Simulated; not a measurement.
`[OH][SnH2][Br]` and `C[O][SnH]([OH])[Br]` differ in one atom or group.

PBE0-D4/def2-TZVP geometries, multiplicity 1. Each molecule was computed in one conformer, which needn't be the lowest.

Elements past krypton have def2 core potentials. Scalar relativity is left out up to krypton.

```tsv
property	`[OH][SnH2][Br]`
HOMO energy (PBE0/def2-TZVPP) / eV	-8.34
HOMO energy (PBE/def2-TZVPP) / eV	-7.03
HOMO–LUMO gap (PBE/def2-TZVPP) / eV	5.05
LUMO energy (B3LYP/def2-TZVPP) / eV	-1.41
LUMO energy (ωB97M-V/def2-TZVPP) / eV	0.74
size of the dipole moment (PBE/def2-TZVPP) / D	1.62
```

(1) What does the change do to each property? (Best estimate.)

Results:

(1) Computed: 
```
                                      property  `C[O][SnH]([OH])[Br]`  shift
            HOMO energy (PBE0/def2-TZVPP) / eV                  -8.14   0.20
             HOMO energy (PBE/def2-TZVPP) / eV                  -6.55   0.48
           HOMO–LUMO gap (PBE/def2-TZVPP) / eV                   4.16  -0.89
           LUMO energy (B3LYP/def2-TZVPP) / eV                  -1.78  -0.37
         LUMO energy (ωB97M-V/def2-TZVPP) / eV                   0.49  -0.25
size of the dipole moment (PBE/def2-TZVPP) / D                   1.29  -0.33
```

With PBE0 the HOMO rises by 0.20 eV and the LUMO falls by 0.37 eV, so the gap narrows by about 0.57 eV. PBE moves the HOMO by 0.48 eV and ωB97M-V by 0.01 eV. Dipoles are sizes alone; their direction can turn.

B3LYP here is the variant with VWN-RPA as its local correlation; programs differ in this.

Spin–orbit coupling is left out; it splits and shifts lone-pair levels of the heavy atoms by tenths of an eV.

Positive LUMOs are unbound, so they and the gaps depend on the basis.

Wall times of runs on species here (6 to 10 atoms): PBE0-D4/def2-TZVPP single point (2 runs), 3.1 to 7 s each on 2 threads; B97M-V/def2-TZVPP single point, 11 s on 2 threads; wB97M-V/def2-TZVPP single point (2 runs), 13 to 23 s each on 2 threads; PBE0-D4/def2-TZVP relaxation (2 runs), 40 to 50 s each on 2 threads, plus one NVIDIA H100 GPU for one of the runs; PBE0-D4/def2-TZVP vibrational analysis, 1.7 min on 2 threads. The processor was AMD EPYC 7R13 (where recorded). Some hosts and some GPUs were shared, so the times are rough. The program was a development build.
